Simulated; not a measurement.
A set of 12 reactions (ligand exchange), with CCSD(T)/CBS values in kJ/mol:

```
                                                                                              reaction      ΔE
                                              `B[SiH](F)[S][InH2]` + H–F → `B[SiH](F)F` + `[SH][InH2]`   -26.5
                                                `Cl[SiH2]I` + `N[SiH](O)O` → `O[SiH](O)N[SiH2]Cl` + HI    11.7
                                     `N=[C]([SiH3])[GeH3]` + `C1=CN1` → `[GeH3][N]1C=C1` + `N=C[SiH3]`    -0.1
`[SiH3]S[SiH2]S[SiH3]` + `[OH][Al]([OH])[O][SiH3]` → `[OH][Al]([O][SiH3])[O][SiH3]` + `[SiH3]S[SiH2]S`   -36.8
                                `C[SiH2][AsH]O` + `S[SiH2][GaH2]` → `C[SiH2]S[SiH2][GaH2]` + `O[AsH2]`   -47.5
          `[SiH3]S[SiH2]S[SiH3]` + `[OH][Sc]([Cl])[Cl]` → `[SiH3][O][Sc]([Cl])[Cl]` + `[SiH3]S[SiH2]S`   -39.6
                                             `[AlH2][O][SiH3]` + `CCNC` → `CC[N](C)[AlH2]` + `O[SiH3]`    71.5
                                     `N[SiH2][SnH3]` + `N[SiH](O)Cl` → `N[SiH2]O[SiH](N)Cl` + `[SnH4]`  -104.3
                                                  `[GaH2][GeH3]` + `NB1CS1` → `[GaH2][NH]B1CS1` + GeH₄   -23.3
                                                     `F[SiH2][SiH2]F` + `SS` → `F[SiH2]SS` + `F[SiH3]`   -85.0
                                 `[SiH3]/C=C/[SiH3]` + `C#C[SiH2]S` → `C#C[SiH2]S[SiH3]` + `C=C[SiH3]`   -66.9
                                                           `CBO[SiH](O)F` + H–F → `CBF` + `O[SiH](O)F`    -9.1
```

Calculated with an electronic-structure code (gas phase, PBE0-D4/def2-TZVP geometries, no zero-point term in ΔE). CCSD(T)/CBS is the MP2 limit (def2-TZVPP, def2-QZVPP) plus CCSD(T) − MP2 in def2-TZVPP, frozen cores. This one scheme is used for every species. Functionals use def2-TZVPP. B3LYP here is the variant with VWN-RPA as its local correlation; programs differ in this. def2 core potentials past Kr. For As, Ga, Ge, I, In, Sc, Sn outer-core shells are correlated without core-valence functions, which leaves a few kJ/mol of doubt a bond. Scalar relativity is left out up to krypton. Each species was taken in one conformer, which may not be the lowest. Close contacts that the SMILES don't draw, and that count in the energies: S···B 2.09 Å in `B[SiH](F)[S][InH2]`.

**Question.** Give the mean, mean absolute and largest difference (level minus CCSD(T)/CBS, kJ/mol) for: r2SCAN-D4, B3LYP-D4, ωB97X-V, ωB97M-V, PBE, PBE0, B3LYP, CCSD(T)/def2-TZVPP, HF/def2-QZVPP, MP2/def2-QZVPP, SCS-MP2/def2-QZVPP, HF/CBS(def2), MP2/CBS(def2), CCSD/CBS(def2). (An estimate is asked.)

**Answer.** The calculation gave: 
```
             level   mean  mean absolute  largest
         r2SCAN-D4    0.7            3.1     -8.8
          B3LYP-D4   -2.1            6.0    -26.0
           ωB97X-V   -1.8            5.2    -20.8
           ωB97M-V   -1.6            3.9    -10.7
               PBE    8.1           11.0     20.7
              PBE0    5.6            7.1     16.2
             B3LYP   -2.2           12.3    -45.1
CCSD(T)/def2-TZVPP   -2.6            3.6     -9.0
     HF/def2-QZVPP  -14.9           24.2   -119.8
    MP2/def2-QZVPP   -0.9            4.9     13.5
SCS-MP2/def2-QZVPP   -4.3            5.1    -15.1
      HF/CBS(def2)  -15.0           24.3   -120.1
     MP2/CBS(def2)    0.5            5.9     18.1
    CCSD/CBS(def2)   -1.4            3.7    -18.2
```

The largest T1 diagnostic in the set is 0.015, for `[OH][Sc]([Cl])[Cl]` (customary mark 0.02).

CCSD(T)/CBS is a level of theory with its own doubt, and the functionals carry their triple-zeta basis error, so these figures describe this set and don't rank the functionals.

Wall-clock times of runs on species here (2 to 15 atoms): PBE0-D4/def2-TZVPP single point (45 runs), 0.15 to 6.5 s each on 2 to 8 threads, plus one NVIDIA H100 GPU for 4 of the runs; r2SCAN-D4/def2-TZVPP single point (45 runs), 0.5 to 8 s each on 2 to 8 threads, plus one NVIDIA H100 GPU for 4 of the runs; wB97X-V/def2-TZVPP single point (45 runs), 0.4 to 13 s each on 2 to 8 threads, plus one NVIDIA H100 GPU for 4 of the runs; CCSD(T)/def2-TZVPP single point (45 runs), 0.25 s to 8.3 min each on 2 to 8 threads, plus one NVIDIA H100 GPU for 10 of the runs; MP2/def2-QZVPP single point (32 runs), 3.2 to 30 s each on 2 to 8 threads, plus one NVIDIA H100 GPU for 5 of the runs; PBE0-D4/def2-TZVP vibrational analysis (35 runs), 1.2 s to 3.6 min each on 2 to 8 threads, plus one NVIDIA H100 GPU for 3 of the runs. They ran on various AMD EPYC, Arm Neoverse and Intel Xeon processors (where recorded). Some hosts and some GPUs were shared, so the times are rough. The program was a development build.
